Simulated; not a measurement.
Reaction (substitution at a C–C bond): `CC1=CC(=O)OC1=O` + HI → `O=C1C=C(I)C(=O)O1` + CH₄

Isolated molecules relaxed with PBE0-D4/def2-TZVP; ΔE leaves out vibrations. CCSD(T)/CBS adds triple-zeta CCSD(T) − MP2 to the extrapolated MP2 energy (def2 sets, frozen cores). This one scheme is used for every species. Functionals use def2-TZVPP. def2 core potentials past Kr. For I outer-core shells are correlated without core-valence functions, which leaves a few kJ/mol of doubt a bond.

Task: Is it downhill or uphill in electronic energy at CCSD(T)/CBS, and by how much? (Best estimate.)

Result: Computed: Uphill: ΔE = +6.1 kcal/mol.

Task: What do these levels give: revPBE-D4, BLYP-D4, B97M-V, CCSD(T)/def2-SVP, SCS-MP2/def2-TZVPP, HF/def2-QZVPP? (Best estimate.)

Result: The calculation gave: revPBE-D4 4.7, BLYP-D4 4.2, B97M-V 6.8, CCSD(T)/def2-SVP 10.5, SCS-MP2/def2-TZVPP 5.2, HF/def2-QZVPP 12.2 kcal/mol.

Task: What do rigid-rotor, harmonic-oscillator terms from PBE0-D4/def2-TZVP frequencies (298.15 K, 1 bar) make of the CCSD(T)/CBS value? (Estimate.)

Result: The calculation gave: ΔZPE = +0.8 kcal/mol, ΔH = +7.2 kcal/mol, ΔS = -5 J/(mol·K), ΔG = +7.5 kcal/mol.

Largest T1 diagnostic among the species: 0.016.

From BLYP to BHLYP (50 % exact exchange), in def2-TZVPP and without D4, ΔE moves by +4.2 kcal/mol. The D4 term adds −1.3 kcal/mol with B3LYP and −0.7 kcal/mol with PBE0; it sums over pairs of atoms, weighted by their polarisabilities, and B3LYP, whose exchange is more repulsive, gets the larger term. Leaving LDA and LC-ωPBE aside and taking each functional with its dispersion term where it has one, the values, not all of them listed here, spread over 4.3 kcal/mol, from BLYP-D4 to CAM-B3LYP-D4. LDA lies +2.4 kcal/mol from PBE without D4.

B3LYP here is the variant with VWN-RPA as its local correlation; programs differ in this.

Wall times of runs on species here (2 to 12 atoms): CCSD(T)/def2-SVP single point (4 runs), 0.2 to 4.9 s each on 2 to 3 threads, plus one NVIDIA H100 GPU for 2 of the runs; PBE0-D4/def2-TZVP vibrational analysis (4 runs), 1.7 s to 1.7 min each on 2 to 3 threads, plus one NVIDIA H100 GPU for 2 of the runs. The processor was AMD EPYC 7R13 (where recorded). Some hosts and some GPUs were shared with other jobs. The program was a development build.
